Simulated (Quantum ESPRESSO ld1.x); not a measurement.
Input (ld1.x (Quantum ESPRESSO 7.5)):

```
 &input
    zed=101.0,
    iswitch=1,
    rel=2,
    dft='RXC-VWN',
    config='[Kr] 4d10 4f12',
    rel_dist='energy',
    lsmall=.true.,
    prefix='ld1',
    max_out_wfc=37,
    file_charge='ld1.rho',
 /
```

It prints (banner and zero overlaps left out):

```
     Program LD1 v.7.5 starts

     --------------------------- All-electron run ----------------------------

     dirac relativistic calculation

     atomic number is101.00
     dft =RXC-VWN   lsd =0 sic =0 latt =0  beta=0.20 tr2=1.0E-14
     Exchange-correlation= RXC-VWN
                           (   3   2   0   0   0   0   0)
     mesh =2153 r(mesh) =  99.57185 a.u. xmin = -8.00 dx = 0.00800
     1 Ry =  13.60569312 eV, c = 137.03599908

     n l j   nl                  e(Ry)          e(Ha)          e(eV)
     Spin orbit split results
     1 0 0.5 1S 1( 2.00)    -10782.2156     -5391.1078   -146699.5167
     2 0 0.5 2S 1( 2.00)     -2188.2594     -1094.1297    -29772.7857
     2 1 0.5 2P 1( 2.00)     -2119.3105     -1059.6552    -28834.6878
     2 1 1.5 2P 1( 4.00)     -1673.2573      -836.6287    -22765.8254
     3 0 0.5 3S 1( 2.00)      -655.9066      -327.9533     -8924.0645
     3 1 0.5 3P 1( 2.00)      -625.0530      -312.5265     -8504.2794
     3 1 1.5 3P 1( 4.00)      -518.9336      -259.4668     -7060.4519
     4 0 0.5 4S 1( 2.00)      -256.7542      -128.3771     -3493.3183
     4 1 0.5 4P 1( 2.00)      -242.5335      -121.2667     -3299.8357
     4 1 1.5 4P 1( 4.00)      -212.0231      -106.0116     -2884.7218
     3 2 1.5 3D 1( 4.00)      -472.9116      -236.4558     -6434.2907
     3 2 2.5 3D 1( 6.00)      -452.5088      -226.2544     -6156.6963
     4 2 1.5 4D 1( 4.00)      -190.3282       -95.1641     -2589.5475
     4 2 2.5 4D 1( 6.00)      -184.7376       -92.3688     -2513.4825
     4 3 2.5 4F 1( 6.00)      -156.5144       -78.2572     -2129.4873
     4 3 3.5 4F 1( 6.00)      -154.8614       -77.4307     -2106.9967
     Averaged results
     1 0     1S 1( 2.00)    -10782.2156     -5391.1078   -146699.5167
     2 0     2S 1( 2.00)     -2188.2594     -1094.1297    -29772.7857
     2 1     2P 1( 6.00)     -1821.9417      -910.9708    -24788.7795
     3 0     3S 1( 2.00)      -655.9066      -327.9533     -8924.0645
     3 1     3P 1( 6.00)      -554.3068      -277.1534     -7541.7277
     4 0     4S 1( 2.00)      -256.7542      -128.3771     -3493.3183
     4 1     4P 1( 6.00)      -222.1932      -111.0966     -3023.0931
     3 2     3D 1(10.00)      -460.6700      -230.3350     -6267.7341
     4 2     4D 1(10.00)      -186.9738       -93.4869     -2543.9085
     4 3     4F 1(12.00)      -155.5698       -77.7849     -2116.6355

     final scf error:  7.6E-15 reached in  30 iterations

     Etot =  -69400.155396 Ry,  -34700.077698 Ha, -944237.217003 eV

     Ekin =   90708.225511 Ry,   45354.112755 Ha, 1234148.280031 eV
     Encl = -177211.711689 Ry,  -88605.855844 Ha,-2411088.167040 eV
     Eh   =   17882.198118 Ry,    8941.099059 Ha,  243299.699961 eV
     Exc  =    -778.867336 Ry,    -389.433668 Ha,  -10597.029955 eV

     normalization and overlap integrals

     s(1S/1S) =  1.000000  <r> =   0.0118  <r2> =    0.0002  r(max) =   0.0068
     s(2S/2S) =  1.000000  <r> =   0.0488  <r2> =    0.0029  r(max) =   0.0418
     s(2P/2P) =  1.000000  <r> =   0.0390  <r2> =    0.0020  r(max) =   0.0299
     s(2P/2P) =  1.000000  <r> =   0.0504  <r2> =    0.0031  r(max) =   0.0392
     s(3S/3S) =  1.000000  <r> =   0.1273  <r2> =    0.0187  r(max) =   0.1192
     s(3P/3P) =  1.000000  <r> =   0.1190  <r2> =    0.0167  r(max) =   0.1100
     s(3P/3P) =  1.000000  <r> =   0.1393  <r2> =    0.0226  r(max) =   0.1291
     s(4S/4S) =  1.000000  <r> =   0.2701  <r2> =    0.0825  r(max) =   0.2610
     s(4P/4P) =  1.000000  <r> =   0.2664  <r2> =    0.0809  r(max) =   0.2569
     s(4P/4P) =  1.000000  <r> =   0.3021  <r2> =    0.1035  r(max) =   0.2920
     s(3D/3D) =  1.000000  <r> =   0.1192  <r2> =    0.0167  r(max) =   0.0992
     s(3D/3D) =  1.000000  <r> =   0.1251  <r2> =    0.0182  r(max) =   0.1032
     s(4D/4D) =  1.000000  <r> =   0.2926  <r2> =    0.0983  r(max) =   0.2761
     s(4D/4D) =  1.000000  <r> =   0.3023  <r2> =    0.1047  r(max) =   0.2873
     s(4F/4F) =  1.000000  <r> =   0.2788  <r2> =    0.0890  r(max) =   0.2352
     s(4F/4F) =  1.000000  <r> =   0.2831  <r2> =    0.0917  r(max) =   0.2390

     ------------------------ End of All-electron run ------------------------
```

Run on one thread of a shared host, so times are rough (Intel(R) Xeon(R) Processor @ 2.60GHz): 0.75 s of CPU time, 0.81 s wall, 30 iterations on 2153 mesh points.
